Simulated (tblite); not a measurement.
Species: C9H13F.
Numbering: `[CH3:1][C:2]1=[CH:3][C@@H:4]2[CH2:5][C@H:6]([CH2:7][CH2:8][F:9])[C@H:10]12` (hydrogens: H11, H12, H13 on C1; H14 on C3; H15 on C4; H16, H17 on C5; H18 on C6; H19, H20 on C7; H21, H22 on C8; H23 on C10)

Cartesian coordinates in Å at the GFN2-xTB level; atoms count from 1:
```
atom  x, y, z in Å
C1    -1.7111   -0.6101    1.6058
C2    -1.3767    0.2705    0.4595
C3    -1.9737    0.5829   -0.6935
C4    -0.8833    1.5134   -1.1399
C5     0.2509    0.8135   -1.9208
C6     0.9783    0.5062   -0.5998
C7     1.2745   -0.9587   -0.3211
C8     1.8788   -1.1417    1.0634
F9     1.9668   -2.4788    1.3772
C10   -0.1831    1.1594    0.1983
H11   -1.0802   -1.4990    1.6195
H12   -1.5611   -0.0804    2.5463
H13   -2.7495   -0.9277    1.5404
H14   -2.8749    0.2598   -1.1822
H15   -1.1410    2.5266   -1.4305
H16    0.8003    1.4732   -2.5879
H17   -0.0718   -0.0657   -2.4752
H18    1.8945    1.0916   -0.4946
H19    0.3525   -1.5388   -0.3870
H20    1.9672   -1.3445   -1.0725
H21    1.2545   -0.6795    1.8341
H22    2.8955   -0.7398    1.1199
H23    0.0879    1.8946    0.9509
```

All values are computed: GFN2-xTB (tblite) harmonic vibrations without scaling, gas phase. This tight-binding method is rough: wavenumbers can miss measured ones by several per cent, in bad cases by 10 to 20. One conformer, not necessarily the lowest.

Harmonic wavenumbers (cm⁻¹): 47.6, 89.5, 95.5, 157.1, 172.3, 186.2, 286.6, 347.9, 375.0, 384.7, 437.0, 560.9, 655.2, 744.7, 797.8, 819.8, 843.5, 905.4, 934.9, 969.5, 980.6, 1006.3, 1014.3, 1020.3, 1038.0, 1057.4, 1070.1, 1080.2, 1097.5, 1132.1, 1142.7, 1163.9, 1174.5, 1179.7, 1209.2, 1228.7, 1234.7, 1255.2, 1271.1, 1272.6, 1299.9, 1327.6, 1355.3, 1397.9, 1453.3, 1470.3, 1474.0, 1480.6, 1489.8, 1709.1, 2944.7, 2951.2, 2958.4, 2980.7, 2996.3, 2997.5, 3000.8, 3006.3, 3011.5, 3015.0, 3021.6, 3035.6, 3118.4.

A = 2059, B = 987.9, C = 751.8 MHz; mass 140.100 u (most abundant isotopes); point group C1, symmetry number 1.

What is the zero-point energy?

½Σν̃ = 42968 cm⁻¹ = 514.01 kJ/mol.

Entropy at 350 K, 1 bar (ideal gas, RRHO, classical rotation)?

Translation 173.83, rotation 126.40, vibration 142.09: S = 442.3 J/(mol K).

And Cp and H(350 K) − H(0)?

Cp = 193.01 J/(mol K), of which vibrations give 159.75 (their classical limit is 63 R = 523.8); H(350 K) − H(0) = 38.09 kJ/mol without the zero-point energy, 26.45 from vibrations.

How do the functions run with temperature in this model?

| T (K) | S (J/(mol K)) | Cp (J/(mol K)) | H − H(0) (kJ/mol) | G − H(0) (kJ/mol) | ln q(vib) |
| --- | --- | --- | --- | --- | --- |
| 100 | 292.8 | 77.8 | 5.41 | -23.88 | 1.62 |
| 200 | 358.6 | 116.6 | 15.11 | -56.60 | 4.17 |
| 300 | 414.7 | 165.8 | 29.12 | -95.29 | 6.71 |
| 500 | 524.2 | 267.8 | 72.86 | -189.23 | 11.98 |
| 800 | 674.0 | 368.0 | 169.66 | -369.54 | 20.14 |
| 1000 | 760.9 | 410.6 | 247.75 | -513.20 | 25.42 |

q(vib) and H(0) count from the zero-point level.

Which modes carry the vibrational entropy at 350 K?

47.6 cm⁻¹: 21.89; 89.5 cm⁻¹: 16.67; 95.5 cm⁻¹: 16.14; 157.1 cm⁻¹: 12.09; 172.3 cm⁻¹: 11.35; 186.2 cm⁻¹: 10.74 J/(mol K); the other 57 give 53.20 together.

Blend soft modes into free rotors: weight 1/[1 + (100 cm⁻¹/ν̃)⁴] for the oscillator and the rest for a rotor with moment μB/(μ + B), μ = h/(8π²ν), B = 10⁻⁴⁴ kg m². What vibrational entropy results?

131.88 J/(mol K) in place of 142.09, which changes −T·S at 350 K by +3.57 kJ/mol.

What must be added to the electronic energy to get the Gibbs energy at 350 K and 1 bar?

ZPE + [H(350 K) − H(0)] − T·S = 514.01 + 38.09 − 154.81 = 397.29 kJ/mol.

Hindered rotation and anharmonicity are outside this model. Other conformers, if any are populated, would add a mixing term that is left out. The structure is chiral; the term R ln 2 for an equal mix with its mirror image is left out.

Timing: the GFN2-xTB harmonic vibrations run behind this (23 atoms in its input) took 1.7 s (wall time) on one thread of Arm Neoverse N1. The host was shared with other jobs, which can slow a run.
